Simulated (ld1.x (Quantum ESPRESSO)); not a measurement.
## Pseudopotential generation for Mn (Z = 25): PAW, PBE, fully relativistic.

```json
{
 "Element": "manganese (Mn)",
 "Generator": "ld1.x (Quantum ESPRESSO) 7.5",
 "Type": "PAW",
 "Functional": "PBE",
 "Relativity": "fully relativistic",
 "Frozen core": "[Ar]",
 "Valence charge": "7",
 "Reference configuration": "3d5 4s2 4p0",
 "Partial waves": "4s (bound): rcut 1.80, rcutus 2.35 bohr; 4s channel at 2.4 Ry: rcut 1.80, rcutus 2.35 bohr; 4p (bound, empty): rcut 3.20, rcutus 3.60 bohr; 4p channel at 1.75 Ry: rcut 3.20, rcutus 3.60 bohr; 3d (bound): rcut 0.75, rcutus 0.95 bohr; 3d channel at 0.85 Ry: rcut 0.75, rcutus 0.95 bohr",
 "Local potential": "all-electron potential smoothed inside 2.45 bohr (lloc = -1)",
 "Core correction": "Bessel-smoothed model core, default radius (core density twice the valence density)",
 "Augmentation charge": "BESSEL, radius 0.85 bohr"
}
```

Open shells are filled in proportion to 2j + 1 (rel_dist='average').

All-electron outer shells of the reference configuration (PBE, scalar-relativistic, ld1.x):

```tsv
shell	level (eV)	outermost node (bohr)	outermost maximum (bohr)
3s	-85.88	0.34	0.74
3p	-54.59	0.31	0.75
3d	-6.77	–	0.76
4s	-5.11	1.05	2.51
4p	-1.37	1.16	3.43
```

(1) Tests: 3d5 4s1 4p0; 3d5 4s0 4p0; 3d4 4s0 4p0; 3d6 4s1 4p0; 3d4 4s2 4p0; 3d5 4s0 4p1; 3d4 4s2 4p1. Which has the largest error in its energy relative to the reference configuration, and how large is it?

The ghost test of this file was not conclusive.

Results:

(1) 3d4 4s0 4p0, with -336 meV (all-electron minus pseudo) on +56.53 eV.

Cost: the run behind this needed 1.9 s (wall time) on one thread (processor not recorded).
